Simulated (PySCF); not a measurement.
**Complete the spectrum of Mo(C5H4Me)2Cl2**

Mo(C5H4Me)2Cl2, C12H14Cl2Mo (singlet state).
SMILES: `C[c-]12->[Mo+2]3456789([Cl])([Cl])(<-[cH]([cH]->3[cH]->41)[cH]->52)<-[cH]1[cH]->6[cH]->7[c-]->8(C)[cH]->91`

Level of theory: TDDFT PBE0/def2-SVPD, vertical, gas phase, core orbitals frozen in the response, def2 core potentials past Kr (PySCF). Geometry: PBE0-D3(BJ)/def2-SVP; no solvent, vibrations or thermal averaging. Spin–orbit coupling is left out.

Lowest singlets, with some entries withheld (?).

```
state  E (eV)       f  main configurations (H = HOMO, L = LUMO)
   S1    2.05  0.0006                                 H→L (94%)
   S2    2.41  0.0014                               H→L+1 (94%)
   S3    2.52  0.0002                               H→L+2 (93%)
   S4    2.90  0.0006                               H→L+3 (92%)
   S5    4.05  0.0002                               H-1→L (98%)
   S6       ?  0.0002                               H-2→L (94%)
   S7       ?  0.0014                               H-3→L (92%)
   S8       ?  0.0001                             H-1→L+1 (97%)
   S9       ?  0.0017                             H-1→L+2 (96%)
  S10       ?  0.0027                H→L+4 (57%), H-2→L+1 (28%)
```

Question: Supply the missing values.

Answer: 
- S6: E = 4.16 eV
- S7: E = 4.33 eV
- S8: E = 4.38 eV
- S9: E = 4.45 eV
- S10: E = 4.49 eV

Question: Where do the lowest triplets lie (Tamm–Dancoff)?

Answer: T1 1.66 eV, H→L (89%); T2 1.87 eV, H→L+1 (85%); T3 1.96 eV, H→L+2 (88%); T4 2.38 eV, H→L+3 (92%). E(S1) − E(T1) = +0.39 eV.

Question: What is the mean static polarisability from the same response equations?

Answer: 190.7 au (28.26 Å³), with principal values 169.4, 186.0 and 216.8 au.

Question: How far apart are S2 and S5, in eV and cm⁻¹?

Answer: 4.052 − 2.407 = 1.645 eV, or about 13270 cm⁻¹.

The TDDFT PBE0/def2-SVPD run behind this (29 atoms in its input) needed 2.6 min (wall time) on 2 threads of AMD EPYC 9R45, with a peak memory of 3.6 GiB. The host was shared with other jobs, which can slow a run.
